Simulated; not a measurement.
Nudged elastic band run: Al2Cl2H5NO

input.yaml

```yaml
crystal:
  periodic: [false, false, false]
  atoms:
    - { symbol: Al, position_ang: [0.031155, 0.505777, 0.677697] }
    - { symbol: "N", position_ang: [0.096907, -0.664285, 2.017165] }
    - { symbol: H, position_ang: [-0.722387, -0.973867, 2.529598] }
    - { symbol: H, position_ang: [0.814728, -1.380402, 2.057697] }
    - { symbol: Cl, position_ang: [1.806978, 0.870583, -0.435711] }
    - { symbol: Cl, position_ang: [-1.755447, 0.269554, -0.793106] }
    - { symbol: O, position_ang: [-0.80213, 2.107235, 1.117894] }
    - { symbol: Al, position_ang: [-2.32396, 2.389345, 0.033656] }
    - { symbol: H, position_ang: [-3.654185, 2.240966, 0.884395] }
    - { symbol: H, position_ang: [-2.039386, 3.489179, -1.071294] }
    - { symbol: H, position_ang: [-0.352673, 2.784013, 1.638207] }
basis:
  gaussian: { orbitals: cc-pVDZ }
hamiltonian:
  xc: pbe0
  dispersion: d4
neb:
  order_check: false
  images: 5
  f_tol: 0.03
  max_iterations: 60
  final_atoms:
    - { symbol: Al, position_ang: [-0.49419582, 0.34552575, 0.23583563] }
    - { symbol: "N", position_ang: [0.18832616, 0.02841443, 2.12331539] }
    - { symbol: H, position_ang: [-0.25905543, -0.78071927, 2.55953176] }
    - { symbol: H, position_ang: [1.19887086, -0.1245031, 2.14470948] }
    - { symbol: Cl, position_ang: [1.35882967, 0.44273526, -0.84918161] }
    - { symbol: Cl, position_ang: [-1.63584235, -1.44823413, -0.07990396] }
    - { symbol: O, position_ang: [-1.35376055, 1.82155424, 0.48779859] }
    - { symbol: Al, position_ang: [-2.33758101, 3.11620305, -0.07309828] }
    - { symbol: H, position_ang: [-2.85846158, 3.13535594, -1.57636447] }
    - { symbol: H, position_ang: [-2.68895444, 4.25218392, 0.98715208] }
    - { symbol: H, position_ang: [-0.0185755, 0.84958192, 2.69640339] }
  initial_path:
    images:
      - { positions_ang: [[0.031155, 0.505777, 0.677697], [0.096907, -0.664285, 2.017165], [-0.722387, -0.973867, 2.529598], [0.814728, -1.380402, 2.057697], [1.806978, 0.870583, -0.435711], [-1.755447, 0.269554, -0.793106], [-0.80213, 2.107235, 1.117894], [-2.32396, 2.389345, 0.033656], [-3.654185, 2.240966, 0.884395], [-2.039386, 3.489179, -1.071294], [-0.352673, 2.784013, 1.638207]] }
      - { positions_ang: [[0.03150567, 0.35993623, 0.43405387], [0.05860432, -0.47328181, 2.08164276], [-0.78244219, -0.78599141, 2.58638119], [0.82418711, -0.86920296, 2.29792072], [1.86711865, 0.63741522, -0.664028], [-1.79485221, 0.22041892, -0.93198471], [-0.73944429, 2.03432203, 0.98472681], [-2.27842296, 2.47436571, 0.14562739], [-3.52034931, 2.11918334, 0.43239412], [-2.19320426, 3.68469303, -0.41250232], [-0.37310053, 2.23623971, 1.70196618]] }
      - { positions_ang: [[0.03185633, 0.21409546, 0.19041074], [0.02030164, -0.28227863, 2.14612052], [-0.84249738, -0.59811583, 2.64316438], [0.83364623, -0.35800393, 2.53814444], [1.92725929, 0.40424744, -0.89234501], [-1.83425743, 0.17128383, -1.07086342], [-0.67675858, 1.96140907, 0.85155962], [-2.23288592, 2.55938642, 0.25759878], [-3.38651361, 1.99740067, -0.01960675], [-2.34702252, 3.88020707, 0.24628935], [-0.39352806, 1.68846642, 1.76572535]] }
      - { positions_ang: [[0.032207, 0.06825469, -0.05323239], [-0.01800104, -0.09127544, 2.21059828], [-0.90255258, -0.41024024, 2.69994756], [0.84310534, 0.15319511, 2.77836817], [1.98739994, 0.17107966, -1.12066201], [-1.87366264, 0.12214875, -1.20974214], [-0.61407286, 1.8884961, 0.71839242], [-2.18734888, 2.64440713, 0.36957017], [-3.25267792, 1.87561801, -0.47160763], [-2.50084078, 4.0757211, 0.90508103], [-0.41395558, 1.14069313, 1.82948453]] }
      - { positions_ang: [[-0.14326061, 0.16067838, 0.04312362], [0.0507747, -0.05137882, 2.18150398], [-0.68805353, -0.53373325, 2.6531423], [0.96169385, 0.06062904, 2.5671486], [1.77787652, 0.26163153, -1.03016855], [-1.79438921, -0.40131221, -0.83312941], [-0.86063543, 1.86618214, 0.64152781], [-2.23742626, 2.80167243, 0.22201402], [-3.12127247, 2.29553065, -0.83985991], [-2.56354534, 4.13454204, 0.93243805], [-0.28216222, 1.04365606, 2.11845749]] }
      - { positions_ang: [[-0.31872822, 0.25310206, 0.13947962], [0.11955043, -0.01148219, 2.15240969], [-0.47355448, -0.65722626, 2.60633703], [1.08028236, -0.03193703, 2.35592904], [1.56835309, 0.35218339, -0.93967508], [-1.71511578, -0.92477317, -0.45651669], [-1.10719799, 1.84386819, 0.5646632], [-2.28750363, 2.95893774, 0.07445787], [-2.98986703, 2.7154433, -1.20811219], [-2.62624989, 4.19336298, 0.95979507], [-0.15036886, 0.94661899, 2.40743044]] }
      - { positions_ang: [[-0.49419582, 0.34552575, 0.23583563], [0.18832616, 0.02841443, 2.12331539], [-0.25905543, -0.78071927, 2.55953176], [1.19887086, -0.1245031, 2.14470948], [1.35882967, 0.44273526, -0.84918161], [-1.63584235, -1.44823413, -0.07990396], [-1.35376055, 1.82155424, 0.48779859], [-2.33758101, 3.11620305, -0.07309828], [-2.85846158, 3.13535594, -1.57636447], [-2.68895444, 4.25218392, 0.98715208], [-0.0185755, 0.84958192, 2.69640339]] }
```

Run as:

```bash
$ dft run input.yaml --threads 4 --pin off --max-ram 5120MiB --backend cpu --events-out ev --progress --plain --runs-dir out
```

Output, in part (warnings, iteration lines, the closing report on the highest movable image, with atoms numbered from 0):

```
NEB end point (image 0): max|allowed force component| = 5.897e-3 eV/Å (the criterion of neb.relax_end_points is 1.000e-2)
NEB end point (image 6): max|allowed force component| = 1.833e-2 eV/Å (the criterion of neb.relax_end_points is 1.000e-2)
NEB iter   1: max|band force component| = 1.013e1 eV/Å  barrier→ = 3.6001 eV  barrier← = 3.8499 eV  Δτ_max = 0.2000 Å  (188 SCF iters)
NEB iter   2: max|band force component| = 2.619e0 eV/Å  barrier→ = 1.6339 eV  barrier← = 1.8836 eV  Δτ_max = 0.2000 Å  (148 SCF iters)
NEB iter   3: max|band force component| = 1.137e0 eV/Å  barrier→ = 1.1295 eV  barrier← = 1.3792 eV  Δτ_max = 0.1966 Å  (148 SCF iters)
NEB iter   4: max|band force component| = 8.744e-1 eV/Å  barrier→ = 0.8799 eV  barrier← = 1.1296 eV  Δτ_max = 0.1956 Å  (149 SCF iters)
NEB iter   5: max|band force component| = 1.024e0 eV/Å  barrier→ = 0.7990 eV  barrier← = 1.0488 eV  Δτ_max = 0.1010 Å  (143 SCF iters)
NEB iter   6: max|band force component| = 1.031e0 eV/Å  barrier→ = 0.7737 eV  barrier← = 1.0234 eV  Δτ_max = 0.1005 Å  (148 SCF iters)
NEB iter   7: max|band force component| = 1.007e0 eV/Å  barrier→ = 0.7409 eV  barrier← = 0.9907 eV  Δτ_max = 0.1995 Å  (147 SCF iters)
NEB iter   8: max|band force component| = 2.330e0 eV/Å  barrier→ = 0.7187 eV  barrier← = 0.9685 eV  Δτ_max = 0.1002 Å  (145 SCF iters)
NEB iter   9: max|band force component| = 4.742e-1 eV/Å  barrier→ = 0.7454 eV  barrier← = 0.9952 eV  CI = image 2  Δτ_max = 0.1995 Å  (149 SCF iters)
NEB iter  10: max|band force component| = 1.027e0 eV/Å  barrier→ = 0.9173 eV  barrier← = 1.1671 eV  CI = image 2  Δτ_max = 0.1004 Å  (146 SCF iters)
NEB iter  11: max|band force component| = 6.141e-1 eV/Å  barrier→ = 0.8540 eV  barrier← = 1.1038 eV  CI = image 2  Δτ_max = 0.2000 Å  (149 SCF iters)
NEB iter  12: max|band force component| = 5.145e-1 eV/Å  barrier→ = 0.7608 eV  barrier← = 1.0105 eV  CI = image 2  Δτ_max = 0.2000 Å  (149 SCF iters)
NEB iter  13: max|band force component| = 5.001e-1 eV/Å  barrier→ = 0.6902 eV  barrier← = 0.9400 eV  CI = image 2  Δτ_max = 0.2000 Å  (146 SCF iters)
NEB iter  14: max|band force component| = 5.199e-1 eV/Å  barrier→ = 0.6685 eV  barrier← = 0.9183 eV  CI = image 2  Δτ_max = 0.1008 Å  (147 SCF iters)
NEB iter  15: max|band force component| = 3.589e-1 eV/Å  barrier→ = 0.6533 eV  barrier← = 0.9031 eV  CI = image 2  Δτ_max = 0.0998 Å  (144 SCF iters)
NEB iter  16: max|band force component| = 2.498e-1 eV/Å  barrier→ = 0.6516 eV  barrier← = 0.9013 eV  CI = image 2  Δτ_max = 0.0997 Å  (151 SCF iters)
NEB iter  17: max|band force component| = 1.369e-1 eV/Å  barrier→ = 0.6475 eV  barrier← = 0.8973 eV  CI = image 2  Δτ_max = 0.0959 Å  (142 SCF iters)
NEB iter  18: max|band force component| = 5.557e-2 eV/Å  barrier→ = 0.6447 eV  barrier← = 0.8944 eV  CI = image 2  Δτ_max = 0.0999 Å  (145 SCF iters)
NEB iter  19: max|band force component| = 6.356e-2 eV/Å  barrier→ = 0.6440 eV  barrier← = 0.8937 eV  CI = image 2  Δτ_max = 0.0499 Å  (138 SCF iters)
NEB iter  20: max|band force component| = 5.767e-2 eV/Å  barrier→ = 0.6436 eV  barrier← = 0.8934 eV  CI = image 2  Δτ_max = 0.0503 Å  (136 SCF iters)
NEB iter  21: max|band force component| = 1.730e-1 eV/Å  barrier→ = 0.6435 eV  barrier← = 0.8932 eV  CI = image 2  Δτ_max = 0.0252 Å  (137 SCF iters)
NEB iter  22: max|band force component| = 1.471e-1 eV/Å  barrier→ = 0.6433 eV  barrier← = 0.8930 eV  CI = image 2  Δτ_max = 0.0250 Å  (138 SCF iters)
NEB iter  23: max|band force component| = 5.003e-2 eV/Å  barrier→ = 0.6433 eV  barrier← = 0.8930 eV  CI = image 2  Δτ_max = 0.0499 Å  (136 SCF iters)
NEB iter  24: max|band force component| = 2.556e-2 eV/Å  barrier→ = 0.6433 eV  barrier← = 0.8930 eV  CI = image 2  Δτ_max = 0.0000 Å  (253 SCF iters)
Total energy: -41846.68859936 eV, -1537.8374413223 hartree
Atom 0 at     0.128127     0.650035     0.229071 Å, force    -0.003337     0.001320     0.004623 eV/Å
Atom 1 at    -0.164183    -0.100956     1.957259 Å, force    -0.001625     0.004566    -0.005528 eV/Å
Atom 2 at    -0.914074    -0.778712     2.092695 Å, force    -0.000041    -0.002113     0.001305 eV/Å
Atom 3 at     0.617437    -0.372501     2.552721 Å, force     0.000686    -0.000312     0.000490 eV/Å
Atom 4 at     2.019801     0.537270    -0.695656 Å, force     0.000418    -0.000269     0.000104 eV/Å
Atom 5 at    -1.635892     0.350381    -1.094644 Å, force     0.000874    -0.001671    -0.001202 eV/Å
Atom 6 at    -0.608038     2.082344     1.098760 Å, force     0.003110    -0.000011     0.000154 eV/Å
Atom 7 at    -2.186211     2.458492     0.282054 Å, force    -0.001123     0.000020    -0.001211 eV/Å
Atom 8 at    -3.463730     2.018888     1.120006 Å, force     0.000883     0.000737     0.000198 eV/Å
Atom 9 at    -2.129001     3.600195    -0.815515 Å, force    -0.000473    -0.000521     0.001206 eV/Å
Atom 10 at    -0.564636     1.192662     1.929448 Å, force     0.000630    -0.001745    -0.000140 eV/Å
Dipole moment:    -0.017382    -0.457578     0.596279 e Å
```

It converged. A vibrational analysis at the climbing image gives one clearly imaginary mode, 1221i cm⁻¹: a first-order saddle point. The orbitals stay closed-shell, which can raise the energy where a bond breaks towards radicals; this wasn't checked here.

Final band (atoms are numbered from 1 in the order of the input):

| image | path coordinate (Å) | energy (eV) | Cl6–Al8 (Å) | O7–H11 (Å) | N2–H11 (Å) |
| --- | --- | --- | --- | --- | --- |
| 0 | 0.00 | 0.00 | 2.35 | 0.96 | 3.50 |
| 1 | 1.24 | 0.09 | 2.39 | 0.97 | 2.58 |
| 2 | 2.49 | 0.64 | 2.58 | 1.22 | 1.35 |
| 3 | 4.22 | -0.18 | 3.71 | 2.66 | 1.02 |
| 4 | 5.96 | -0.21 | 4.54 | 2.87 | 1.02 |
| 5 | 7.70 | -0.22 | 4.55 | 2.82 | 1.02 |
| 6 | 9.43 | -0.25 | 4.62 | 2.76 | 1.02 |

Time of the run: 6.2 min on 4 threads of Arm Neoverse V1 (shared host), peak memory 0.37 GiB.
